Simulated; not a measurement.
Reactions of C3H9As (`CCC[AsH2]`).

Isolated molecules relaxed with PBE0-D4/def2-TZVP; ΔE leaves out vibrations. CCSD(T)/CBS is the MP2 limit (def2-TZVPP, def2-QZVPP) plus CCSD(T) − MP2 in def2-TZVPP, frozen cores. This one scheme is used for every species. DFT in def2-TZVPP. For As, Se outer-core shells are correlated without core-valence functions, which leaves a few kJ/mol of doubt a bond. Scalar relativity is left out up to krypton. Each species was taken in one conformer, which may not be the lowest.

| reaction | CCSD(T)/CBS(def2) (kJ/mol) |
| --- | --- |
| `CCC[AsH2]` + CH₃NH₂ → `CNC[AsH2]` + `CC` | 28 |
| `CCC[AsH2]` + SiH₄ → `[SiH3]CC[AsH2]` + CH₄ | ? |
| `CCC[AsH2]` + `C[SiH3]` → `C[SiH2][AsH2]` + `CCC` | -61 |
| `CCC[AsH2]` + `C[SeH]` → `C[Se][AsH2]` + `CCC` | -64 |
| `CCC[AsH2]` + `C[SiH2]C` → `C[SiH2]C[AsH2]` + `CCC` | ? |
| `CCC[AsH2]` + H₂O → `O[AsH2]` + `CCC` | 11 |
| `CCC[AsH2]` + `[SiH3]S` → `CCC[SiH2]S` + `[AsH3]` | -29 |
| `CCC[AsH2]` + H₂O → `OCC[AsH2]` + CH₄ | 43 |
| `CCC[AsH2]` + `N=CO` → `O/C=N/[AsH2]` + `CCC` | ? |
| `CCC[AsH2]` + `CC(=O)O` → `CC(=O)O[AsH2]` + `CCC` | -3 |

Question: Fill in the missing values. (Estimate.)

Answer: Computed: `CCC[AsH2]` + SiH₄ → `[SiH3]CC[AsH2]` + CH₄: -37.2 kJ/mol; `CCC[AsH2]` + `C[SiH2]C` → `C[SiH2]C[AsH2]` + `CCC`: +0.2 kJ/mol; `CCC[AsH2]` + `N=CO` → `O/C=N/[AsH2]` + `CCC`: +6.0 kJ/mol.

Largest T1 diagnostic: 0.015, for `CC(=O)O[AsH2]`.

Wall times of runs on species here (3 to 15 atoms): PBE0-D4/def2-TZVPP single point (24 runs), 0.2 to 4.2 s each on 2 to 4 threads, plus one NVIDIA H100 GPU for one of the runs; CCSD(T)/def2-QZVPP single point (6 runs), 1.4 s to 9.2 min each on 2 threads. They ran on various AMD EPYC, Arm Neoverse and Intel Xeon processors (where recorded). Some hosts and some GPUs were shared, so the times are rough. The program was a development build.
